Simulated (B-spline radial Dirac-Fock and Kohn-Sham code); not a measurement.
These are calculated numbers from a radial B-spline solver; the model is Dirac-Fock (average of configuration) total-energy differences with a finite nucleus, the Breit interaction including its frequency dependence, and self-energy and vacuum-polarisation corrections. Free neutral atoms.

Task: Order these X-ray lines by photon energy, lowest first.
A. Po Lγ3
B. W Lη
C. Er Lβ6
D. Pt Lβ4
E. Bk Lβ4
F. Au Lγ1

Result: C (7900.2 eV), B (8717.1 eV), D (10855.9 eV), F (13377.9 eV), A (16213.3 eV), E (19118.9 eV).
